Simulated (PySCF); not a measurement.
C4H16CuN4, charge +2, sextet, at a GFN2-xTB geometry of the parent state (such geometries of metal compounds can be far from the true shape) (another spin typed on purpose, not shown lowest); DF-B3LYP/6-31G in PySCF.

PySCF was given this input:
```python
from pyscf import gto, scf, dft

mol = gto.Mole()
mol.atom = '''
    Cu    0.00000000   -0.00000000   -0.00000000
    C     0.50924227    2.82251707    0.31848481
    C     1.75678233    2.26313967   -0.34536581
    N     1.88318899    0.85075420    0.06750223
    N    -0.62703332    1.96844581   -0.08240354
    H     0.35017150    3.86557784    0.02853921
    H     0.60718824    2.78206317    1.40574021
    H     2.63982099    2.84488570   -0.06400837
    H     1.65693386    2.29932378   -1.43259865
    H     2.19234726    0.81236032    1.04071425
    H     2.60239690    0.39202038   -0.49142067
    H    -0.86614233    2.16405180   -1.05644653
    H    -1.44685370    2.20137426    0.47771289
    C    -1.75573471   -2.26714323   -0.32375933
    C    -0.51028989   -2.81851352    0.35064033
    N     0.62725138   -1.96927918   -0.05687932
    N    -1.88340706   -0.84992084    0.07178062
    H    -2.63966092   -2.84549740   -0.03822717
    H    -1.65248308   -2.31633277   -1.41016337
    H    -0.35033156   -3.86496613    0.07369633
    H    -0.61163902   -2.76505418    1.43702180
    H     0.86940547   -2.17652214   -1.02775847
    H     1.44530955   -2.19547320    0.50854851
    H    -2.19561041   -0.79988998    1.04349074
    H    -2.60085275   -0.39792144   -0.49484073
'''
mol.basis = '6-31g'
mol.charge = 2
mol.spin = 5
mol.verbose = 4
mol.build()

mf = dft.ROKS(mol)
mf.xc = 'b3lyp'
mf = mf.density_fit(auxbasis='def2-universal-jkfit')
mf.kernel()
mf.analyze()
```

The log (banner, timings and long lists left out):

```
PySCF version 2.14.0

[INPUT] verbose = 4
[INPUT] num. atoms = 25
[INPUT] num. electrons = 95
[INPUT] charge = 2
[INPUT] spin (= nelec alpha-beta = 2S) = 5
[INPUT] symmetry False subgroup None
[INPUT] Mole.unit = angstrom
[INPUT] Symbol           X                Y                Z      unit          X                Y                Z       unit  Magmom
[...]
nuclear repulsion = 820.844254683458
number of shells = 83
number of NR pGTOs = 330
number of NR cGTOs = 131
basis = 6-31g
ecp = {}

******** <class 'pyscf.df.df_jk.DFROKS'> ********
method = DFROKS
initial guess = minao
damping factor = 0
level_shift factor = 0
DIIS = <class 'pyscf.scf.diis.CDIIS'>
diis_start_cycle = 1
diis_space = 8
diis_damp = 0
SCF conv_tol = 1e-09
SCF conv_tol_grad = None
SCF max_cycles = 50
direct_scf = False
num. doubly occ = 45  num. singly occ = 5
XC library pyscf.dft.libxc version 7.1.2
    S. Lehtola, C. Steigemann, M. J. T. Oliveira, and M. A. L. Marques,  SoftwareX 7, 1–5 (2018)
XC functionals = b3lyp
    P. J. Stephens, F. J. Devlin, C. F. Chabalowski, and M. J. Frisch,  J. Phys. Chem. 98, 11623 (1994)
radial grids:
    Treutler-Ahlrichs [JCP 102, 346 (1995); DOI:10.1063/1.469408] (M4) radial grids

becke partition: Becke, JCP 88, 2547 (1988); DOI:10.1063/1.454033
pruning grids: <function nwchem_prune>
grids dens level: 3
symmetrized grids: False
atomic radii adjust function: <function treutler_atomic_radii_adjust>
small_rho_cutoff = 0
Set gradient conv threshold to 3.16228e-05
tot grids = 289648
******** <class 'pyscf.df.df.DF'> ********
auxbasis = def2-universal-jkfit
init E= -2021.72169020923
[...]
cycle= 1 E= -2016.95703996736  delta_E= 4.76  |g|= 4.04  |ddm|= 4.96
[...]
cycle= 2 E= -2008.84805513133  delta_E= 8.11  |g|=  6.9  |ddm|=  8.4

WARN: HOMO -0.166550521169995 >= LUMO -0.636646368333732

cycle= 3 E= -2016.31838490915  delta_E= -7.47  |g|= 3.22  |ddm|= 18.5

WARN: HOMO -0.372108420387383 >= LUMO -0.469151719717689

cycle= 4 E= -2017.64642619329  delta_E= -1.33  |g|= 2.98  |ddm|= 17.5

WARN: HOMO -0.0929285823667769 >= LUMO -0.630852494033054

cycle= 5 E= -2018.94294945792  delta_E= -1.3  |g|=  1.5  |ddm|= 15.9

WARN: HOMO -0.29919819881432 >= LUMO -0.345881143049893

cycle= 6 E= -2019.81262566248  delta_E= -0.87  |g|= 1.23  |ddm|=   16

WARN: HOMO -0.275176173257719 >= LUMO -0.300872973303828

cycle= 7 E= -2020.07445659127  delta_E= -0.262  |g|= 0.77  |ddm|= 1.14

WARN: HOMO -0.272863479095035 >= LUMO -0.285109824392128

cycle= 8 E= -2020.05947836936  delta_E= 0.015  |g|= 0.663  |ddm|= 1.35
[...]
cycle= 9 E= -2020.19524736475  delta_E= -0.136  |g|= 0.574  |ddm|= 3.09
[...]
cycle= 10 E= -2020.20464219469  delta_E= -0.00939  |g|= 0.547  |ddm|= 0.388
[...]
cycle= 11 E= -2020.2092981814  delta_E= -0.00466  |g|= 0.524  |ddm|= 0.0701
[...]
cycle= 12 E= -2020.22714181514  delta_E= -0.0178  |g|= 0.427  |ddm|= 0.125
[...]
cycle= 13 E= -2020.2486723199  delta_E= -0.0215  |g|= 0.205  |ddm|= 0.395
[...]
cycle= 14 E= -2020.25278261439  delta_E= -0.00411  |g|= 0.0771  |ddm|= 0.54
[...]
cycle= 15 E= -2020.25872838336  delta_E= -0.00595  |g|= 0.0287  |ddm|= 0.195
[...]
cycle= 16 E= -2020.25952617439  delta_E= -0.000798  |g|= 0.066  |ddm|= 0.141
[...]
cycle= 17 E= -2020.2603145268  delta_E= -0.000788  |g|= 0.0148  |ddm|= 0.0804
[...]
cycle= 18 E= -2020.10869351361  delta_E= 0.152  |g|= 0.789  |ddm|= 0.867
[...]
cycle= 19 E= -2020.21320547736  delta_E= -0.105  |g|= 0.384  |ddm|= 0.362
[...]
cycle= 20 E= -2020.19883813993  delta_E= 0.0144  |g|= 0.455  |ddm|= 0.0666
[...]
cycle= 21 E= -2020.19934713977  delta_E= -0.000509  |g|= 0.449  |ddm|= 0.0463
[...]
cycle= 22 E= -2020.25934999863  delta_E= -0.06  |g|= 0.0489  |ddm|= 0.582
[...]
cycle= 23 E= -2020.26040087246  delta_E= -0.00105  |g|= 0.0292  |ddm|= 0.124
[...]
cycle= 24 E= -2020.25962751391  delta_E= 0.000773  |g|= 0.0282  |ddm|= 0.142
[...]
cycle= 25 E= -2020.25996120463  delta_E= -0.000334  |g|= 0.0383  |ddm|= 0.0807
[...]
cycle= 26 E= -2020.26034927056  delta_E= -0.000388  |g|= 0.03  |ddm|= 0.0282
[...]
cycle= 27 E= -2020.25733982302  delta_E= 0.00301  |g|= 0.0432  |ddm|= 0.185
[...]
cycle= 28 E= -2020.26032681361  delta_E= -0.00299  |g|= 0.0255  |ddm|= 0.216
[...]
cycle= 29 E= -2020.26041639364  delta_E= -8.96e-05  |g|= 0.0133  |ddm|= 0.0539
[...]
cycle= 30 E= -2020.26062894942  delta_E= -0.000213  |g|= 0.00862  |ddm|= 0.0617
[...]
cycle= 31 E= -2020.26028880683  delta_E= 0.00034  |g|= 0.0132  |ddm|= 0.0786
[...]
cycle= 32 E= -2020.2606079239  delta_E= -0.000319  |g|= 0.0122  |ddm|= 0.0792
[...]
cycle= 33 E= -2020.26037058374  delta_E= 0.000237  |g|= 0.0116  |ddm|= 0.0536
[...]
cycle= 34 E= -2020.26058750305  delta_E= -0.000217  |g|= 0.00671  |ddm|= 0.0911
[...]
cycle= 35 E= -2020.26062255606  delta_E= -3.51e-05  |g|= 0.00442  |ddm|= 0.0107
[...]
cycle= 36 E= -2020.26047382381  delta_E= 0.000149  |g|= 0.00888  |ddm|= 0.0687
[...]
cycle= 37 E= -2020.26056747988  delta_E= -9.37e-05  |g|= 0.00623  |ddm|= 0.0159
[...]
cycle= 38 E= -2020.26064748443  delta_E= -8e-05  |g|= 0.00198  |ddm|= 0.0298
[...]
cycle= 39 E= -2020.26034050582  delta_E= 0.000307  |g|= 0.0121  |ddm|= 0.0705
[...]
cycle= 40 E= -2020.26023672921  delta_E= 0.000104  |g|= 0.0147  |ddm|= 0.0101
[...]
cycle= 41 E= -2020.26055804514  delta_E= -0.000321  |g|= 0.00639  |ddm|= 0.04
[...]
cycle= 42 E= -2020.26060797959  delta_E= -4.99e-05  |g|= 0.00432  |ddm|= 0.0602
[...]
cycle= 43 E= -2020.26063700074  delta_E= -2.9e-05  |g|= 0.0025  |ddm|= 0.0112
[...]
cycle= 44 E= -2020.2606480378  delta_E= -1.1e-05  |g|= 0.00152  |ddm|= 0.0182
[...]
cycle= 45 E= -2020.26056498219  delta_E= 8.31e-05  |g|= 0.00612  |ddm|= 0.03
[...]
cycle= 46 E= -2020.26040440654  delta_E= 0.000161  |g|= 0.0107  |ddm|= 0.0242
[...]
cycle= 47 E= -2020.26044907118  delta_E= -4.47e-05  |g|= 0.00957  |ddm|= 0.00563
[...]
cycle= 48 E= -2020.26007537609  delta_E= 0.000374  |g|= 0.0178  |ddm|= 0.142
[...]
cycle= 49 E= -2020.2606435676  delta_E= -0.000568  |g|= 0.00197  |ddm|= 0.0801
[...]
cycle= 50 E= -2020.2606409893  delta_E= 2.58e-06  |g|= 0.00209  |ddm|= 0.0206
SCF not converged.
SCF energy = -2020.2606409893
**** SCF Summaries ****
Total Energy =                       -2020.260640989301010
Nuclear Repulsion Energy =             820.844254683458075
One-electron Energy =                -4395.382559376822428
Two-electron Energy =                 1554.277663704063343
Two-electron Coulomb Energy =         1676.070068118518066
DFT Exchange-Correlation Energy =     -121.792404414454680
HOMO-LUMO gap [eV] =                     1.047780580391363
**** MO energy ****
                Roothaan           | alpha              | beta
[...]
 ** Mulliken pop on meta-lowdin orthogonal AOs  **
 ** Mulliken pop  **
 ** Mulliken atomic charges  **
charge of    0Cu =      0.25489
charge of    1C =     -0.11035
charge of    2C =     -0.11004
charge of    3N =     -0.35577
charge of    4N =     -0.35815
charge of    5H =      0.19622
charge of    6H =      0.16245
charge of    7H =      0.19656
charge of    8H =      0.16250
charge of    9H =      0.26852
charge of   10H =      0.27605
charge of   11H =      0.26847
charge of   12H =      0.27605
charge of   13C =     -0.11033
charge of   14C =     -0.11004
charge of   15N =     -0.35579
charge of   16N =     -0.35802
charge of   17H =      0.19622
charge of   18H =      0.16243
charge of   19H =      0.19655
charge of   20H =      0.16249
charge of   21H =      0.26851
charge of   22H =      0.27606
charge of   23H =      0.26847
charge of   24H =      0.27605

WARN: System has nonzero charge 2; the dipole moment is origin-dependent.
Location of origin: [0. 0. 0.]

Dipole moment(X, Y, Z, Debye):  0.03591, -0.01686, -0.00012
```

The run did not converge; its last values are not results.
